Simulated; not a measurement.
Results of a calculation; reference values are marked as such.
Species: the protactinium ion Pa48+. Configuration: [Kr] 4d7.

Level of theory: scalar-relativistic Kohn-Sham, r2SCAN, spin-polarised, spherical densities, finite nucleus; open shells are filled with parallel spins first (spin-orbit coupling, left out, can overturn this in heavy ions); meta-GGA in the generalised Kohn-Sham scheme; Fermi nuclear charge, rms radius 5.6995 fm (a radial shooting solver on a logarithmic mesh with Libxc functionals).

Energy parts (eV):
| part | energy |
|---|---|
| total | -696987.42 |
| kinetic | 822171.40 |
| electron-nucleus | -1656930.46 |
| Hartree | 147766.23 |
| exchange-correlation | -9994.59 |

Orbitals (lengths in bohr, moments of r in powers of bohr; <r^-3> diverges for s and p1/2; r(max) is where P^2 peaks):
| orbital | occ. | eigenvalue (eV) | r(max) | <r^2> | <r^-3> |
|---|---|---|---|---|---|
| 1s up | 1 | -115345.9 | 0.008288 | 0.0002702 | - |
| 1s down | 1 | -115345.8 | 0.008288 | 0.0002702 | - |
| 2s up | 1 | -23411.09 | 0.04911 | 0.004038 | - |
| 2s down | 1 | -23404.71 | 0.04911 | 0.004038 | - |
| 2p up | 3 | -19916.25 | 0.04184 | 0.003590 | 45370 |
| 2p down | 3 | -19910.92 | 0.04183 | 0.003589 | 45390 |
| 3s up | 1 | -7593.275 | 0.1383 | 0.02540 | - |
| 3s down | 1 | -7591.911 | 0.1384 | 0.02539 | - |
| 3p up | 3 | -6611.415 | 0.1406 | 0.02695 | 11240 |
| 3p down | 3 | -6609.547 | 0.1406 | 0.02693 | 11240 |
| 3d up | 5 | -5760.236 | 0.1148 | 0.02228 | 1259 |
| 3d down | 5 | -5755.800 | 0.1149 | 0.02228 | 1258 |
| 4s up | 1 | -3388.878 | 0.2973 | 0.1038 | - |
| 4s down | 1 | -3375.608 | 0.2973 | 0.1040 | - |
| 4p up | 3 | -3034.201 | 0.3123 | 0.1149 | 3609 |
| 4p down | 3 | -3021.255 | 0.3124 | 0.1152 | 3597 |
| 4d up | 5 | -2694.736 | 0.3080 | 0.1157 | 395.9 |
| 4d down | 2 | -2681.579 | 0.3080 | 0.1159 | 395.6 |

The highest occupied level is 4d down at -2681.6 eV. For comparison, the ionisation energy in NIST's Atomic Spectra Database is 2696 eV (theoretical). In exact Kohn-Sham theory the highest level is minus the ionisation energy, but local and semilocal functionals leave it too shallow, through self-interaction and a potential that decays too fast; potentials with the right tail come closer. The electron density at the nucleus is 6.293e+06 e/bohr^3 (large components only). The density falls to 0.001 e/bohr^3 at r = 0.89 bohr.

Cost: the calculation behind this needed 0.17 s (wall time) on one thread (processor not recorded).
